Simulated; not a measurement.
The numbers below are computed, except where a source is named.
Ionisation ladder of bismuth, from Bi XLV to Bi LXVI. Each ion is in the ground configuration listed by NIST, and IE = E(next ion) - E(this ion). Level of theory: scalar-relativistic Kohn-Sham, r2SCAN, spin-polarised, spherical densities, finite nucleus; open shells are filled with parallel spins first (spin-orbit coupling, left out, can overturn this in heavy ions); meta-GGA in the generalised Kohn-Sham scheme; Fermi nuclear charge, rms radius 5.5211 fm (a radial shooting solver on a logarithmic mesh with Libxc functionals).

| species | configuration | E (hartree) | IE, Delta-SCF (eV) | -e(HOMO) (eV) | HOMO | IE, NIST (eV) | kind | error (eV) |
|---|---|---|---|---|---|---|---|---|
| Bi XLV | [Kr] 4d3 | -20241.4114 | 2242.3 | 2212.4 | 4d up | 2253 | theory | -10.7 |
| Bi XLVI | [Kr] 4d2 | -20159.0089 | 2304.7 | 2274.8 | 4d up | 2321 | theory | -16.3 |
| Bi XLVII | [Kr] 4d1 | -20074.3121 | 2367.3 | 2337.3 | 4d up | 2385 | theory | -17.7 |
| Bi XLVIII | [Kr] | -19987.3152 | 2694.5 | 2665.3 | 4p | 2641 | theory | +53.5 |
| Bi XLIX | [Ar] 3d10 4s2 4p5 | -19888.2945 | 2755.7 | 2727.1 | 4p down | 2703 | theory | +52.7 |
| Bi L | [Ar] 3d10 4s2 4p4 | -19787.0248 | 2815.1 | 2787.5 | 4p down | 2771 | theory | +44.1 |
| Bi LI | [Ar] 3d10 4s2 4p3 | -19683.5717 | 2900.0 | 2870.1 | 4p up | 2835 | theory | +65.0 |
| Bi LII | [Ar] 3d10 4s2 4p2 | -19577.0000 | 2962.5 | 2933.2 | 4p up | 3078 | theory | -115.5 |
| Bi LIII | [Ar] 3d10 4s2 4p1 | -19468.1292 | 3023.2 | 2994.9 | 4p up | 3151 | theory | -127.8 |
| Bi LIV | [Ar] 3d10 4s2 | -19357.0273 | 3339.2 | 3314.0 | 4s | 3329 | theory | +10.2 |
| Bi LV | [Ar] 3d10 4s1 | -19234.3123 | 3411.9 | 3386.4 | 4s up | 3402 | semi-emp. | +10.1 |
| Bi LVI | [Ar] 3d10 | -19108.9288 | 5654.7 | 5585.6 | 3d | 5599 | theory | +55.7 |
| Bi LVII | [Ar] 3d9 | -18901.1228 | 5800.1 | 5730.6 | 3d down | 5740 | theory | +60.1 |
| Bi LVIII | [Ar] 3d8 | -18687.9727 | 5946.2 | 5876.5 | 3d down | 5892 | theory | +54.2 |
| Bi LIX | [Ar] 3d7 | -18469.4539 | 6092.8 | 6022.9 | 3d down | 6054 | theory | +38.8 |
| Bi LX | [Ar] 3d6 | -18245.5480 | 6239.6 | 6169.7 | 3d down | 6208 | theory | +31.6 |
| Bi LXI | [Ar] 3d5 | -18016.2470 | 6444.9 | 6371.8 | 3d up | 6358 | theory | +86.9 |
| Bi LXII | [Ar] 3d4 | -17779.4022 | 6598.3 | 6524.8 | 3d up | 6648 | theory | -49.7 |
| Bi LXIII | [Ar] 3d3 | -17536.9206 | 6752.3 | 6678.6 | 3d up | 6804 | theory | -51.7 |
| Bi LXIV | [Ar] 3d2 | -17288.7793 | 6906.7 | 6832.8 | 3d up | 6977 | theory | -70.3 |
| Bi LXV | [Ar] 3d1 | -17034.9625 | 7061.3 | 6987.5 | 3d up | 7137 | theory | -75.7 |
| Bi LXVI | [Ar] | -16775.4635 | 7766.0 | 7702.9 | 3p | 7580 | theory | +186.0 |

Reference values: NIST Atomic Spectra Database (exp. = measured, semi-emp. = semi-empirical, theory = theoretical value adopted there). Errors are taken from the NIST values before rounding. The ionisation energy per charge of the ion left behind rises most, in proportion, at Bi LVI ([Ar] 3d10), from 62.034 to 100.98 eV. Open shells are spherical and high-spin; term and fine-structure splittings are not resolved. Spin-orbit splitting is averaged out at the scalar-relativistic level.

Cost: 23 timed runs behind this needed 0.11 to 0.16 s of wall time each (median 0.14 s), on one thread (processor not recorded).
